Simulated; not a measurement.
All-electron atom: Ge2+ in [Ar] 3d9.75 4s2 4p0.25 (fractional occupations, a model configuration).

All-electron calculation, scalar-relativistic Kohn-Sham, r2SCAN, spin-unpolarised, spherical densities, finite nucleus; meta-GGA in the generalised Kohn-Sham scheme; Fermi nuclear charge, rms radius 4.0742 fm. Program: a radial shooting solver on a logarithmic mesh with Libxc functionals.

Energy parts (hartree):
total: -2098.03469
kinetic: 2136.15139
electron-nucleus: -5031.83110
Hartree: 876.82132
exchange-correlation: -79.17630

Orbitals (lengths in bohr, moments of r in powers of bohr; <r^-3> diverges for s and p1/2; r(90%) holds 90 % of the orbital's charge):
orbital  occ.  eigenvalue (hartree)  <r^-3>   <1/r>  r(90%)      <r>
1s          2             -404.8161       -   32.38  0.0840  0.04701
2s          2             -51.72376       -   7.123   0.324   0.2097
2p          6             -45.23414   994.9   6.968   0.300   0.1837
3s          2              -7.22237       -   2.290   0.929   0.6221
3p          6              -5.21132   134.8   2.134   0.989   0.6446
3d       9.75              -1.93594   14.41   1.800    1.21   0.7217
4s          2              -1.11919       -  0.6791    2.84    1.924
4p       0.25              -0.74481   10.37  0.5717    3.35    2.254

The highest occupied level is 4p at -20.267 eV. The density falls to 0.001 e/bohr^3 at r = 3.48 bohr. Summed over all electrons, <r^2> = 20.49 bohr^2, which gives a Langevin (diamagnetic) susceptibility term of -16.2 x 10^-6 cm^3/mol.

Timing: the calculation behind this needed 0.09 s of wall time on one thread (processor not recorded).
